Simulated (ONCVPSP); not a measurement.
Before and after: ONCV potential for fermium (Fm)

ONCVPSP 4.0.1 input, shortened (lines: element, Z, core and valence counts, functional; n l f; lmax; l rc ep ncon nbas qcut; lloc lpopt rc5 dvloc0; l nproj debl; icmod fcfact rcfact), PBEsol, scalar-relativistic:

```
  Fm 100.00   14    5  -116133      upf
    1    0    2.00
    2    0    2.00
    2    1    6.00
    3    0    2.00
    3    1    6.00
    3    2   10.00
    4    0    2.00
    4    1    6.00
    4    2   10.00
    4    3   14.00
    5    0    2.00
    5    1    6.00
    5    2   10.00
    5    3   11.00
    6    0    2.00
    6    1    6.00
    6    2    1.00
    7    0    1.75
    7    1    0.25
    2
    0    2.25    0.00    4    8    6.30
    1    2.55    0.00    4    8    5.00
    2    3.05    0.00    3    8    5.00
    4    3    1.60    6.00
    0    2    2.70
    1    2    2.80
    2    2    3.00
    2    0.15    1.10
```

Change: local potential polynomial inside 1.60 bohr (lpopt 5, dvloc0 0 Ha).

Cutoffs: the cutoffs (Ha) at which the residual kinetic energy of the hardest occupied pseudo-wave falls to 1 and 0.1 mHa per electron; they do not see the model core or the augmentation charge, which bear on the density cutoff. Errors are all-electron minus pseudo energies relative to the spin-unpolarised reference configuration.

Question: What does the change do?

Answer: The potential gets neither clearly harder nor softer (12 Ha and 15 Ha → 12 Ha and 15 Ha); the errors of the 4 common tests hardly move; the range in which the s phases agree narrows (upper end 4.4 → 3.1); neither file shows a bound ghost.

```tsv
quantity	base	changed
cutoff, loose	12 Ha	12 Ha
cutoff, tight	15 Ha	15 Ha
bound ghosts	none	none
GHOST(+) flags under 300 eV	none	s at 88.3 eV
error for 6s2 6p6 6d1 7s2 7p0, meV [ΔE -0.97 eV]	+0.4	+0.4
error for 6s2 6p6 6d1 7s1 7p0, meV [ΔE 6.67 eV]	-4.4	-4.3
error for 6s2 6p6 6d1 7s0 7p0, meV [ΔE 20.23 eV]	-35	-35
error for 6s2 6p5 6d1 7s2 7p0, meV [ΔE 32.15 eV]	-354	-354
s: phases at 2.29 bohr within 0.05 rad from the reference energy up to (Ha; the scan ends near 5)	4.4	3.1
p: phases at 2.58 bohr within 0.05 rad from the reference energy up to (Ha; the scan ends near 5)	3.6	3.4
d: phases at 3.09 bohr within 0.05 rad from the reference energy up to (Ha; the scan ends near 5)	4.3	4.3
rms error of d²Exc/dni dnj with the model core, mHa	6.14	6.14
```

Cost: of two timed runs behind this, the shorter took 8.2 s of wall time and the longer 9.3 s, on one thread (processor not recorded).
